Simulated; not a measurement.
The same group exchange along the group O, S, Se.

Isolated molecules relaxed with PBE0-D4/def2-TZVP; ΔE leaves out vibrations. CCSD(T)/CBS is the MP2 limit (def2-TZVPP, def2-QZVPP) plus CCSD(T) − MP2 in def2-TZVPP, frozen cores. This one scheme is used for every species. DFT in def2-TZVPP. For Se outer-core shells are correlated without core-valence functions, which leaves a few kJ/mol of doubt a bond. Scalar relativity is left out up to krypton. Each species was taken in one conformer, which may not be the lowest.

```csv
reaction,CCSD(T)/CBS(def2) (kJ/mol)
`OC1N[SiH2]1` + `C=CCl` → `C=C(O)Cl` + `C1N[SiH2]1`,-12
`SC1N[SiH2]1` + `C=CCl` → `C=C(S)Cl` + `C1N[SiH2]1`,11
`[SeH]C1N[SiH2]1` + `C=CCl` → `C=C(Cl)[SeH]` + `C1N[SiH2]1`,?
```

Problem. Fill in the missing values. (Best estimate.)

Solution. Computed: `[SeH]C1N[SiH2]1` + `C=CCl` → `C=C(Cl)[SeH]` + `C1N[SiH2]1`: +9.5 kJ/mol.

Largest T1 diagnostic: 0.013, for `SC1N[SiH2]1`.

Wall-clock times of runs on species here: PBE0-D4/def2-TZVP vibrational analysis (8 runs), 15 s to 2.7 min each. They ran on 2 to 4 threads of various Arm Neoverse and Intel Xeon processors. Shared hosts; development build.
